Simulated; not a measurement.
All-electron atom: Pa4+ in [Rn] 5f1.

All-electron calculation, Dirac Kohn-Sham, Slater X-alpha with alpha = 0.809, spin-unpolarised, spherical densities, point nucleus; open shells fill j = l - 1/2 first. Program: a radial shooting solver on a logarithmic mesh with Libxc functionals.

Energy parts (hartree):
part                   energy
total             -27371.3299
kinetic            33394.1773
electron-nucleus  -70349.4514
Hartree            10125.1427
exchange            -541.1985

Orbitals (lengths in bohr, moments of r in powers of bohr; <r^-3> diverges for s and p1/2; r(max) is where P^2 peaks):
[
 {"orbital": "1s1/2", "occ.": "2", "eigenvalue (hartree)": "-4151.638", "<1/r>": "120.7", "r(max)": "0.008271", "<r^4>": "2.068e-07", "<r^-3>": "-"},
 {"orbital": "2s1/2", "occ.": "2", "eigenvalue (hartree)": "-774.5389", "<1/r>": "30.44", "r(max)": "0.04930", "<r^4>": "0.00002818", "<r^-3>": "-"},
 {"orbital": "2p1/2", "occ.": "2", "eigenvalue (hartree)": "-747.0761", "<1/r>": "30.34", "r(max)": "0.03527", "<r^4>": "0.00001616", "<r^-3>": "-"},
 {"orbital": "2p3/2", "occ.": "4", "eigenvalue (hartree)": "-613.2955", "<1/r>": "22.53", "r(max)": "0.04408", "<r^4>": "0.00003002", "<r^-3>": "34060"},
 {"orbital": "3s1/2", "occ.": "2", "eigenvalue (hartree)": "-196.2013", "<1/r>": "11.09", "r(max)": "0.1390", "<r^4>": "0.001002", "<r^-3>": "-"},
 {"orbital": "3p1/2", "occ.": "2", "eigenvalue (hartree)": "-183.6591", "<1/r>": "10.98", "r(max)": "0.1287", "<r^4>": "0.0008508", "<r^-3>": "-"},
 {"orbital": "3p3/2", "occ.": "4", "eigenvalue (hartree)": "-152.8826", "<1/r>": "8.918", "r(max)": "0.1463", "<r^4>": "0.001336", "<r^-3>": "8419"},
 {"orbital": "3d3/2", "occ.": "4", "eigenvalue (hartree)": "-132.8670", "<1/r>": "8.825", "r(max)": "0.1125", "<r^4>": "0.0008467", "<r^-3>": "1499"},
 {"orbital": "3d5/2", "occ.": "6", "eigenvalue (hartree)": "-126.5744", "<1/r>": "8.403", "r(max)": "0.1172", "<r^4>": "0.0009642", "<r^-3>": "1160"},
 {"orbital": "4s1/2", "occ.": "2", "eigenvalue (hartree)": "-50.84194", "<1/r>": "4.753", "r(max)": "0.3095", "<r^4>": "0.02043", "<r^-3>": "-"},
 {"orbital": "4p1/2", "occ.": "2", "eigenvalue (hartree)": "-45.19338", "<1/r>": "4.641", "r(max)": "0.3054", "<r^4>": "0.02083", "<r^-3>": "-"},
 {"orbital": "4p3/2", "occ.": "4", "eigenvalue (hartree)": "-37.18753", "<1/r>": "3.928", "r(max)": "0.3396", "<r^4>": "0.03148", "<r^-3>": "2212"},
 {"orbital": "4d3/2", "occ.": "4", "eigenvalue (hartree)": "-28.14083", "<1/r>": "3.750", "r(max)": "0.3274", "<r^4>": "0.03317", "<r^-3>": "368.9"},
 {"orbital": "4d5/2", "occ.": "6", "eigenvalue (hartree)": "-26.65971", "<1/r>": "3.602", "r(max)": "0.3372", "<r^4>": "0.03721", "<r^-3>": "278.0"},
 {"orbital": "4f5/2", "occ.": "6", "eigenvalue (hartree)": "-14.75224", "<1/r>": "3.334", "r(max)": "0.2871", "<r^4>": "0.04028", "<r^-3>": "68.27"},
 {"orbital": "4f7/2", "occ.": "8", "eigenvalue (hartree)": "-14.36797", "<1/r>": "3.278", "r(max)": "0.2915", "<r^4>": "0.04260", "<r^-3>": "63.97"},
 {"orbital": "5s1/2", "occ.": "2", "eigenvalue (hartree)": "-12.36629", "<1/r>": "2.106", "r(max)": "0.6443", "<r^4>": "0.3727", "<r^-3>": "-"},
 {"orbital": "5p1/2", "occ.": "2", "eigenvalue (hartree)": "-10.18088", "<1/r>": "1.994", "r(max)": "0.6635", "<r^4>": "0.4497", "<r^-3>": "-"},
 {"orbital": "5p3/2", "occ.": "4", "eigenvalue (hartree)": "-8.29338", "<1/r>": "1.731", "r(max)": "0.7352", "<r^4>": "0.6847", "<r^-3>": "519.8"},
 {"orbital": "5d3/2", "occ.": "4", "eigenvalue (hartree)": "-5.08380", "<1/r>": "1.511", "r(max)": "0.7964", "<r^4>": "1.166", "<r^-3>": "71.40"},
 {"orbital": "5d5/2", "occ.": "6", "eigenvalue (hartree)": "-4.80205", "<1/r>": "1.456", "r(max)": "0.8201", "<r^4>": "1.320", "<r^-3>": "53.11"},
 {"orbital": "5f5/2", "occ.": "1", "eigenvalue (hartree)": "-1.48159", "<1/r>": "0.9747", "r(max)": "1.057", "<r^4>": "8.201", "<r^-3>": "6.260"},
 {"orbital": "5f7/2", "occ.": "0", "eigenvalue (hartree)": "-1.44807", "<1/r>": "0.9557", "r(max)": "1.076", "<r^4>": "8.823", "<r^-3>": "5.777"},
 {"orbital": "6s1/2", "occ.": "2", "eigenvalue (hartree)": "-3.04868", "<1/r>": "0.9100", "r(max)": "1.362", "<r^4>": "8.044", "<r^-3>": "-"},
 {"orbital": "6p1/2", "occ.": "2", "eigenvalue (hartree)": "-2.39001", "<1/r>": "0.8182", "r(max)": "1.478", "<r^4>": "12.04", "<r^-3>": "-"},
 {"orbital": "6p3/2", "occ.": "4", "eigenvalue (hartree)": "-2.03998", "<1/r>": "0.7184", "r(max)": "1.651", "<r^4>": "18.54", "<r^-3>": "95.29"}
]

The highest occupied level is 5f5/2 at -40.316 eV. The density falls to 0.001 e/bohr^3 at r = 3.43 bohr. Summed over all electrons, <r^2> = 46.40 bohr^2, which gives a Langevin (diamagnetic) susceptibility term of -36.8 x 10^-6 cm^3/mol. For comparison, the ionisation energy in NIST's Atomic Spectra Database is 44.3 eV (theoretical). In exact Kohn-Sham theory the highest level is minus the ionisation energy, but local and semilocal functionals leave it too shallow, through self-interaction and a potential that decays too fast; potentials with the right tail come closer.

Beside tabulated values, note that spin-unpolarised runs miss the spin-polarisation part of the exchange energy of open shells.

Timing: the calculation behind this took 0.43 s of wall time on one thread (processor not recorded).
